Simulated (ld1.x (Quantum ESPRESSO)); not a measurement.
Pseudopotential generation for Sn (Z = 50): PAW, PBEsol, scalar-relativistic.

The input file (ld1.x (Quantum ESPRESSO) 7.5):

```
&input
   title='Sn', zed=50., rel=1, dft='PBESOL', iswitch=3,
   config='[Kr] 4d10 4f-2 5s2 5p0',
   nld=4, rlderiv=2.05, eminld=-13.0, emaxld=5.0, deld=0.04
 /
 &inputp
   pseudotype=3, lpaw=.true., tm=.true., lloc=-1, rcloc=0.90,
   nlcc=.true., new_core_ps=.true.,
   which_augfun='PSQ', rmatch_augfun=0.80,
   file_pseudopw='Sn.UPF', file_wfcaegen='ae.wfc', file_wfcncgen='nc.wfc', file_beta='beta', file_chi='chi', file_wfcusgen='us.wfc'
 /
7
4S  1  0   2.00   0.00  1.05  1.25  0.0
5S  2  0   2.00   0.00  1.05  1.25  0.0
4P  2  1   6.00   0.00  1.80  1.90  0.0
5P  3  1   0.00   0.00  1.80  1.90  0.0
4D  3  2  10.00   0.00  1.00  1.05  0.0
4D  3  2   0.00  -2.50  1.00  1.05  0.0
4F  4  3  -2.00   0.30  1.50  1.90  0.0
 &test
   configts(1)='4s2 4p6 4d10 5s2 5p0'
 /
```

Command:

```bash
ld1.x < Sn.in > Sn.out
```

Resulting log (shortened: banner, matrices, multipoles, cross overlaps and the repeated all-electron block are left out):

```
Program LD1 v.7.5

     !!!!!!!!!!!!!!!!!!! WARNING !!!!!!!!!!!!!!!!!!!!!!!
     Message from routine ld1_readin:
     US requires at least two energies per channel 4F
     !!!!!!!!!!!!!!!!!!!!!!!!!!!!!!!!!!!!!!!!!!!!!!!!!!!
     --------------------------- All-electron run ----------------------------

     Sn
     scalar relativistic calculation

     atomic number is 50.00
     dft =PBESOL   lsd =0 sic =0 latt =0  beta=0.20 tr2=1.0E-14
     Exchange-correlation= PBESOL
                           (   1   4  10   8   0   0   0)
     mesh =1243 r(mesh) = 100.78374 a.u. xmin = -7.00 dx = 0.01250
     1 Ry =  13.60569312 eV, c = 137.03599908

     n l     nl                  e(Ry)          e(Ha)          e(eV)
     1 0     1S 1( 2.00)     -2132.6887     -1066.3443    -29016.7077
     2 0     2S 1( 2.00)      -323.0737      -161.5369     -4395.6421
     2 1     2P 1( 6.00)      -290.2059      -145.1029     -3948.4521
     3 0     3S 1( 2.00)       -63.3667       -31.6833      -862.1474
     3 1     3P 1( 6.00)       -52.6275       -26.3138      -716.0340
     4 0     4S 1( 2.00)       -11.1162        -5.5581      -151.2434
     4 1     4P 1( 6.00)        -7.8687        -3.9344      -107.0597
     3 2     3D 1(10.00)       -36.0833       -18.0416      -490.9381
     4 2     4D 1(10.00)        -3.1754        -1.5877       -43.2039
     5 0     5S 1( 2.00)        -1.9227        -0.9613       -26.1596
     5 1     5P 1( 0.00)        -1.3075        -0.6537       -17.7894

     final scf error:  8.8E-15 reached in  19 iterations

     Etot =  -12347.374720 Ry,   -6173.687360 Ha, -167994.591314 eV

     Ekin =   12890.987433 Ry,    6445.493717 Ha,  175390.819069 eV
     Encl =  -29803.181041 Ry,  -14901.590521 Ha, -405492.935336 eV
     Eh   =    4887.911651 Ry,    2443.955825 Ha,   66503.425930 eV
     Exc  =    -323.092762 Ry,    -161.546381 Ha,   -4395.900976 eV

     normalization and overlap integrals

     s(1S/1S) =  1.000000  <r> =   0.0291  <r2> =    0.0011  r(max) =   0.0188
     s(2S/2S) =  1.000000  <r> =   0.1256  <r2> =    0.0186  r(max) =   0.1068
     s(2P/2P) =  1.000000  <r> =   0.1096  <r2> =    0.0147  r(max) =   0.0853
     s(3S/3S) =  1.000000  <r> =   0.3396  <r2> =    0.1318  r(max) =   0.3090
     s(3P/3P) =  1.000000  <r> =   0.3379  <r2> =    0.1325  r(max) =   0.3013
     s(4S/4S) =  1.000000  <r> =   0.8185  <r2> =    0.7583  r(max) =   0.7412
     s(4P/4P) =  1.000000  <r> =   0.8857  <r2> =    0.8967  r(max) =   0.7890
     s(3D/3D) =  1.000000  <r> =   0.3147  <r2> =    0.1176  r(max) =   0.2498
     s(4D/4D) =  1.000000  <r> =   1.0920  <r2> =    1.4132  r(max) =   0.8829
     s(5S/5S) =  1.000000  <r> =   2.2079  <r2> =    5.4897  r(max) =   1.9406
     s(5P/5P) =  1.000000  <r> =   2.6599  <r2> =    8.0041  r(max) =   2.3117

     ------------------------ End of All-electron run ------------------------

     --------------------- Generating PAW atomic setup --------------------

      Generating local potential from pseudized AE potential:
      Matching radius rcloc =   0.9000

      Local pseudo, rcloc= 0.894 Estimated cut-off energy=    30.62 Ry

      Computing core charge for nlcc:

       r > 0.53 : true rho core
      Core charge pseudized with two Bessel functions
      Integrated core pseudo-charge :  18.20
      Wfc-us  4S rcutus= 1.237  Estimated cut-off energy=    35.46 Ry
      Wfc-us  5S rcutus= 1.237  Estimated cut-off energy=    70.45 Ry
      Wfc-us  4P rcutus= 1.893  Estimated cut-off energy=    25.22 Ry
      Wfc-us  5P rcutus= 1.893  Estimated cut-off energy=    19.74 Ry
      Wfc-us  4D rcutus= 1.039  Estimated cut-off energy=   104.99 Ry
      Wfc-us  4D rcutus= 1.039  Estimated cut-off energy=   106.56 Ry
      Wfc-us  4F rcutus= 1.893  Estimated cut-off energy=    41.51 Ry

     Required augmentation: PSQ   radius:    0.800000

     Q pseudized with Bessel functions
     Expected ecutrho=     779.5169 due to l1=  3   l2=  3

     Estimated PAW energy = -706.726331 Ryd

     ------------------- End of pseudopotential generation -------------------

     Computing logarithmic derivative in   2.05289

       Warning: n=3, l=1 expected 1 nodes, found 0
       Setting wfc to zero for this iteration
       (This warning will only be printed once per wavefunction)

     Computing logarithmic derivative in   2.05289
     Computing the partial wave expansion
     R is outside the sphere for l=    0 j= 0.00
     R is outside the sphere for l=    0 j= 0.00
     R is outside the sphere for l=    1 j= 0.00
     R is outside the sphere for l=    1 j= 0.00
     R is outside the sphere for l=    2 j= 0.00
     R is outside the sphere for l=    2 j= 0.00
     R is outside the sphere for l=    3 j= 0.00

     ---------------------- Testing the pseudopotential ----------------------

     Sn
     scalar relativistic calculation

     atomic number is 50.00   valence charge is 22.00
     dft = SLA  PW   PSX  PSC   lsd =0 sic =0 latt =0  beta=0.20 tr2=1.0E-14
     mesh =1243 r(mesh) = 100.78374 xmin = -7.00 dx = 0.01250

     n l     nl             e AE (Ry)        e PS (Ry)    De AE-PS (Ry)
     1 0     4S   1( 2.00)      -11.11619      -11.11610       -0.00008
     2 1     4P   1( 6.00)       -7.86875       -7.86871       -0.00004
     3 2     4D   1(10.00)       -3.17543       -3.17536       -0.00006
     2 0     5S   1( 2.00)       -1.92269       -1.92267       -0.00002
     3 1     5P   1( 0.00)       -1.30750       -0.48861       -0.81888  !

     eps = 2.7E-15  iter = 17

     Etot =  -12347.374720 Ry,   -6173.687360 Ha, -167994.591314 eV
     Etotps =  -706.726555 Ry,    -353.363277 Ha,   -9615.504628 eV

     Ekin =     559.134010 Ry,     279.567005 Ha,    7607.405755 eV
     Encl =   -1276.425922 Ry,    -638.212961 Ha,  -17366.659394 eV
     Ehrt =     333.662142 Ry,     166.831071 Ha,    4539.704712 eV
     Ecxc =    -323.096785 Ry,    -161.548392 Ha,   -4395.955701 eV
     (Ecc =     -97.004179 Ry,     -48.502090 Ha,   -1319.809093 eV)

     ---------------------- End of pseudopotential test ----------------------
```

Generation and configuration tests took about 1.3 s on one core of a shared server CPU.

Transferability test of the new file with ld1.x, input:

```
&input
   title='Sn', zed=50., rel=1, dft='PBESOL', iswitch=2,
   config='[Kr] 4d10 4f-2 5s2 5p0'
 /
 &test
   file_pseudo='Sn.UPF', nconf=8,
   configts(1)='4s2 4p6 4d10 5s2 5p0',
   configts(2)='4s2 4p6 4d10 5s2 5p2',
   configts(3)='4s2 4p6 4d10 5s2 5p1',
   configts(4)='4s2 4p6 4d10 5s1 5p0',
   configts(5)='4s2 4p6 4d9 5s2 5p3',
   configts(6)='4s2 4p6 4d10 5s2 5p1.5',
   configts(7)='4s2 4p6 4d10 5s1 5p2',
   configts(8)='4s1 4p6 4d10 5s2 5p2'
 /
```

```bash
ld1.x < Sn.test.in > Sn.test.out
```

Pseudopotential blocks of its output, shortened (energy terms left out; the distinct warnings before each block abridged to one line each):

```
     Warning: n=3, l=1 expected 1 nodes, found 0
     ---------------------- Testing the pseudopotential ----------------------

     n l     nl             e AE (Ry)        e PS (Ry)    De AE-PS (Ry)
     1 0     4S   1( 2.00)      -11.11619      -11.11610       -0.00008
     2 1     4P   1( 6.00)       -7.86875       -7.86871       -0.00004
     3 2     4D   1(10.00)       -3.17543       -3.17536       -0.00006
     2 0     5S   1( 2.00)       -1.92269       -1.92267       -0.00002
     3 1     5P   1( 0.00)       -1.30750       -0.48861       -0.81888  !

     eps = 1.7E-15  iter = 13

     Etot =  -12347.374720 Ry,   -6173.687360 Ha, -167994.591314 eV
     Etotps =  -706.726552 Ry,    -353.363276 Ha,   -9615.504586 eV

     ---------------------- End of pseudopotential test ----------------------
```

The test run then stopped with an error in new_paw_hamiltonian: “negative rho”.
